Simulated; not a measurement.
Question: Charge is removed step by step from the 5d down level of Hg2+, starting from [Xe] 4f14 5d(up 5, down 5). Method: scalar-relativistic Kohn-Sham, PBE, spin-polarised, spherical densities, point nucleus; computed with a radial shooting solver on a logarithmic mesh with Libxc functionals. At the starting occupation the eigenvalue is -28.782 eV. Estimate the energy to remove one whole electron from this level, the eigenvalue at the end, and how far E(n) bends from a straight line.

Answer: Delta-SCF 35.346 eV; final eigenvalue -42.103 eV; the deviation from the straight line is -1.665 eV at 0.5 electron removed, the largest on the grid computed. Slater's transition state (half an electron removed) gives 35.310 eV. Integrating minus the eigenvalue over the occupation (Janak's theorem) gives 35.354 eV. In this scalar-relativistic scheme the density is built from large components alone, so the theorem holds only approximately. The mean slope of the eigenvalue, de/dn, is 13.3 eV per electron. Ionisation energy of Hg2+ in the NIST Atomic Spectra Database: 34.49 eV (measured).

Timing: 9 timed runs behind this took 0.4 s of wall time each, on one thread of Arm Neoverse N1. The hosts were shared, so the times are rough.
